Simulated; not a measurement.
Basis-set extrapolation for `O[SiH](Cl)CCl` (PBE0-D4/def2-TZVP geometry, frozen core, the Gaussian-basis code of the program). Multiplicity 1, RHF reference.

```json
{"": "HF", "def2-TZVPP": "-1323.195792", "def2-QZVPP": "-1323.236097"}
{"": "MP2 correlation", "def2-TZVPP": "-0.909448", "def2-QZVPP": "-0.989934"}
{"": "CCSD(T) correlation", "def2-TZVPP": "-0.999979", "def2-QZVPP": "not run"}
```

Energies in hartree. Use E(X) = E(∞) + A·exp(−7.88·√X) for Hartree–Fock and E(X) = E(∞) + B·X^(−2.97) for correlation, with X = 3 and 4, and add CCSD(T) minus MP2 of the smaller set to the MP2 limit.

Problem. What is the CCSD(T) energy at the basis-set limit?

Solution. HF limit: -1323.236097 + (-0.040305) × 0.13774 = -1323.24165. MP2 limit: -0.989934 + (-0.080486) × 0.74074 = -1.04955. Higher-order term: -0.999979 − (-0.909448) = -0.09053. Total: -1324.38173 hartree, 5.06 eV below CCSD(T)/def2-TZVPP.

Wall times of runs on this molecule (9 atoms): PBE0-D4/def2-TZVPP single point, 6 s; MP2/def2-QZVPP single point, 30 s; PBE0-D4/def2-TZVP relaxation, 55 s; CCSD(T)/def2-TZVPP single point, 3.4 min. They ran on 4 threads of Arm Neoverse N1. The hosts were shared, and the program was a development build.
